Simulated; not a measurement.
`N[Si](N)(F)[SiH3]` + CH₃OH → `CO[Si](N)(F)[SiH3]` + NH₃  (ligand exchange at the Si–N bond)

Gas-phase electronic energies from the program, PBE0-D4/def2-TZVP geometries. CCSD(T)/CBS is the MP2 limit (def2-TZVPP, def2-QZVPP) plus CCSD(T) − MP2 in def2-TZVPP, frozen cores. This one scheme is used for every species. Functionals use def2-TZVPP. One conformer a species, not always the lowest.

`N[Si](N)(F)[SiH3]`:

Z-matrix (Å, degrees):
```
Si
N 1 1.697
F 1 1.609 2 115.7
N 1 1.706 2 106.8 3 114.3
Si 1 2.345 2 107.8 3 -117.7
H 2 1.008 1 121.1 3 -71.0
H 2 1.006 1 121.9 3 82.8
H 4 1.006 1 120.8 2 53.3
H 4 1.006 1 120.4 2 -157.8
H 5 1.488 1 110.6 2 170.6
H 5 1.491 1 111.8 2 49.9
H 5 1.490 1 110.2 2 -69.9
```

CH₃OH:

Cartesian coordinates in Å:
```
C -0.052 -0.198 0.291
O 0.140 0.979 -0.458
H -0.147 0.100 1.336
H 0.797 -0.889 0.210
H -0.967 -0.732 0.004
H 0.229 0.741 -1.383
```

`CO[Si](N)(F)[SiH3]`:

Cartesian coordinates in Å:
```
C 2.226 0.547 0.570
O 0.817 0.675 0.584
Si -0.251 -0.451 0.097
N 0.174 -1.061 -1.437
F -0.203 -1.751 1.035
Si -2.339 0.570 0.319
H 2.572 0.069 1.491
H 2.566 -0.044 -0.285
H 2.660 1.547 0.508
H 0.216 -0.470 -2.250
H -0.021 -2.019 -1.678
H -2.557 1.102 1.690
H -3.417 -0.408 0.007
H -2.443 1.695 -0.651
```

NH₃:

Cartesian coordinates in Å:
```
N 0.002 -0.111 -0.259
H 0.409 0.816 -0.246
H -0.938 -0.028 0.108
H 0.528 -0.676 0.396
```

```tsv
species	PBE-D4 energy (Eh)
`N[Si](N)(F)[SiH3]`	-792.26768
CH₃OH	-115.63347
`CO[Si](N)(F)[SiH3]`	-851.40591
NH₃	-56.51101
```

**Question.** Work out ΔE.

**Answer.** ΔE = (-851.40591) + (-56.51101) − (-792.26768) − (-115.63347) = -0.01577 Eh = -41.4 kJ/mol. CCSD(T)/CBS gives -46.1 kJ/mol.

Largest T1 diagnostic among the species: 0.012.

Wall times of runs on species here (4 to 14 atoms): PBE-D4/def2-TZVPP single point (4 runs), 1.1 to 3.5 s each on 2 to 4 threads, plus one NVIDIA H100 GPU for one of the runs; CCSD(T)/def2-QZVPP single point (2 runs), 10 to 87 s each on 2 threads. They ran on AMD EPYC 7B13 or AMD EPYC 7R13 (where recorded). Some hosts and some GPUs were shared, and the program was a development build.
